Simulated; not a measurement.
Reactions of C8H18 (`CCC(C)C(C)CC`).

Isolated molecules relaxed with PBE0-D4/def2-TZVP; ΔE leaves out vibrations. CCSD(T)/CBS adds triple-zeta CCSD(T) − MP2 to the extrapolated MP2 energy (def2 sets, frozen cores). For Se outer-core shells are correlated without core-valence functions, which leaves a few kJ/mol of doubt a bond. Scalar relativity is left out up to krypton. Each species was taken in one conformer, which may not be the lowest.

| reaction | CCSD/CBS(def2) (kJ/mol) | MP2/CBS(def2) (kJ/mol) |
| --- | --- | --- |
| `CC[C@@H](C)[C@H](C)CC` + `OC(O)[SeH]` → `COC(O)[SeH]` + `CCC(C)C(C)C` | 39 | 44 |
| `CC[C@@H](C)[C@H](C)CC` + `C=N[SiH2]Cl` → `C/C=N\[SiH2]Cl` + `CCCC(C)CC` | -21 | -19 |
| `CC[C@@H](C)[C@H](C)CC` + `C=C([SiH3])S` → `C=C([SiH3])SC` + `CCC(C)C(C)C` | 3 | 0 |
| `CC[C@@H](C)[C@H](C)CC` + `[CH3][Al]([SH])[Cl]` → `C[S][Al]([CH3])[Cl]` + `CCCC(C)CC` | 17 | 19 |
| `CC[C@@H](C)[C@H](C)CC` → `CCC(C)(C)C(C)C` | -2 | -8 |

Task: Give the CCSD(T)/CBS values in the same order. (An estimate is asked.)

Result: the program gave: 40, -19, 2, 18, -5 kJ/mol.

Largest T1 diagnostic: 0.012, for `C=C([SiH3])S`.

Wall-clock times of runs on species here: PBE0-D4/def2-TZVP vibrational analysis (6 runs), 1.8 to 2.9 min each. They ran on 2 to 4 threads of various Arm Neoverse and Intel Xeon processors (where recorded). Some shared hosts; development build.
